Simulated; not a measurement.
Values are calculated unless marked as measured or tabulated.
All-electron atom: U1.5+ in [Rn] 5f3.5 7s1 (fractional occupations, a model configuration).

Level of theory: Dirac Kohn-Sham, BLYP, spin-unpolarised, spherical densities, finite nucleus; open shells are shared between the two j in proportion to 2j + 1; Fermi nuclear charge, rms radius 5.8571 fm (a radial shooting solver on a logarithmic mesh with Libxc functionals).

Energy parts (Ry):
| part | energy |
|---|---|
| total | -56131.5082 |
| kinetic | 68636.5872 |
| electron-nucleus | -144698.1135 |
| Hartree | 20889.0646 |
| exchange-correlation | -959.0465 |

Orbitals (lengths in bohr, moments of r in powers of bohr; r(90%) holds 90 % of the orbital's charge):
\begin{tabular}{lrrrrrr}
orbital & occ. & eigenvalue (Ry) & <r^4> & <1/r> & r(90%) & <r> \\ \hline
1s1/2 & 2 & -8501.071 & 1.964e-07 & 122.4 & 0.0253 & 0.01366 \\
2s1/2 & 2 & -1588.304 & 0.00002664 & 30.96 & 0.0895 & 0.05655 \\
2p1/2 & 2 & -1533.312 & 0.00001520 & 30.95 & 0.0775 & 0.04576 \\
2p3/2 & 4 & -1251.986 & 0.00002871 & 22.79 & 0.0910 & 0.05599 \\
3s1/2 & 2 & -401.3394 & 0.0009472 & 11.27 & 0.217 & 0.1472 \\
3p1/2 & 2 & -375.9476 & 0.0008019 & 11.19 & 0.209 & 0.1382 \\
3p3/2 & 4 & -311.1347 & 0.001274 & 9.030 & 0.235 & 0.1566 \\
3d3/2 & 4 & -270.2694 & 0.0008069 & 8.934 & 0.210 & 0.1351 \\
3d5/2 & 6 & -257.1134 & 0.0009214 & 8.499 & 0.217 & 0.1405 \\
4s1/2 & 2 & -102.6404 & 0.01925 & 4.831 & 0.459 & 0.3201 \\
4p1/2 & 2 & -91.12687 & 0.01957 & 4.725 & 0.462 & 0.3183 \\
4p3/2 & 4 & -74.23033 & 0.02985 & 3.982 & 0.513 & 0.3549 \\
4d3/2 & 4 & -55.71728 & 0.03137 & 3.802 & 0.521 & 0.3517 \\
4d5/2 & 6 & -52.60875 & 0.03526 & 3.649 & 0.537 & 0.3626 \\
4f5/2 & 6 & -28.27963 & 0.03779 & 3.382 & 0.546 & 0.3521 \\
4f7/2 & 8 & -27.47001 & 0.04000 & 3.325 & 0.554 & 0.3575 \\
5s1/2 & 2 & -23.22556 & 0.3497 & 2.143 & 0.943 & 0.6681 \\
5p1/2 & 2 & -18.74587 & 0.4207 & 2.032 & 0.990 & 0.6950 \\
5p3/2 & 4 & -14.74979 & 0.6490 & 1.756 & 1.10 & 0.7745 \\
5d3/2 & 4 & -8.16453 & 1.119 & 1.532 & 1.27 & 0.8695 \\
5d5/2 & 6 & -7.57356 & 1.276 & 1.474 & 1.31 & 0.8979 \\
6s1/2 & 2 & -4.12065 & 8.629 & 0.8988 & 2.10 & 1.481 \\
6p1/2 & 2 & -2.83617 & 14.19 & 0.7938 & 2.39 & 1.658 \\
6p3/2 & 4 & -2.19308 & 24.56 & 0.6793 & 2.74 & 1.897 \\
7s1/2 & 1 & -0.88682 & 324.7 & 0.3432 & 5.24 & 3.670 \\
5f5/2 & 1.5 & -0.88563 & 18.00 & 0.9096 & 2.45 & 1.488 \\
5f7/2 & 2 & -0.82640 & 21.22 & 0.8824 & 2.55 & 1.539 \\
\end{tabular}

The highest occupied level is 5f7/2 at -11.244 eV. Summed over all electrons, <r^2> = 71.17 bohr^2, which gives a Langevin (diamagnetic) susceptibility term of -56.4 x 10^-6 cm^3/mol.

The calculation behind this needed 0.26 s of wall time on one thread (processor not recorded).
